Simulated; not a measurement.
BEt2(iBu) (C₈H₁₉B) was relaxed with r2SCAN-D4 (def2-SVP) in these states: charge +1 doublet, neutral singlet. The geometries follow in no particular order.

A:

```xyz
28

B    -0.178    0.233   -0.418
C     0.456   -0.971   -1.120
C     0.198   -1.220   -2.614
H     0.043   -1.823   -0.530
H     1.541   -1.001   -0.904
H     0.579   -2.205   -2.916
H    -0.878   -1.198   -2.850
H     0.704   -0.468   -3.237
C    -1.468    1.069   -1.000
C    -0.918    2.074   -1.995
H    -2.117    1.526   -0.244
H    -1.993    0.209   -1.471
H    -1.778    2.484   -2.563
H    -0.435    2.931   -1.501
H    -0.225    1.636   -2.727
C     0.242    0.968    0.956
C     0.549   -0.032    2.093
C     1.732   -0.959    1.878
C    -0.694   -0.740    2.619
H    -0.454    1.743    1.302
H     1.146    1.485    0.553
H     0.853    0.711    2.876
H     1.472   -1.845    1.276
H     2.070   -1.347    2.854
H     2.590   -0.447    1.415
H    -1.064   -1.479    1.885
H    -1.509   -0.035    2.841
H    -0.464   -1.296    3.540
```

B:

```xyz
28

B     0.422    0.176    0.185
C     1.359   -0.155   -1.043
C     2.707    0.569   -1.134
H     0.729    0.165   -1.905
H     1.492   -1.242   -1.186
H     3.210    0.386   -2.097
H     2.595    1.660   -1.025
H     3.395    0.233   -0.342
C     0.393    1.638    0.790
C     1.353    1.673    1.997
H    -0.621    1.898    1.142
H     0.698    2.413    0.064
H     1.350    2.658    2.490
H     1.074    0.925    2.758
H     2.393    1.462    1.698
C    -0.490   -0.941    0.850
C    -1.791   -1.279    0.072
C    -1.526   -2.007   -1.246
C    -2.653   -0.036   -0.159
H    -0.787   -0.623    1.867
H     0.087   -1.879    0.963
H    -2.373   -1.970    0.711
H    -1.012   -1.360   -1.975
H    -2.473   -2.332   -1.709
H    -0.900   -2.902   -1.095
H    -2.150    0.681   -0.833
H    -2.866    0.491    0.785
H    -3.618   -0.301   -0.623
```

Task: Judge from the bond lengths which geometry belongs to which state (an estimate).

Result: A is the charge +1 doublet (B1–C9 1.643 Å, B1–C2 1.531 Å, B1–C16 1.614 Å); B is the neutral singlet (B1–C9 1.582 Å, B1–C2 1.580 Å, B1–C16 1.588 Å).

Of two timed runs behind this (r2SCAN-D4/def2-SVP relaxation; inputs of 28 atoms), the shorter needed 67 s of wall time and the longer 1.8 min, on 4 threads of AMD EPYC 7B13. Launch command: `dft run in.yaml --threads 4 --pin off --events-out ev --progress --plain --max-ram 6963MiB`. The hosts were shared with other jobs. The program was a development build.
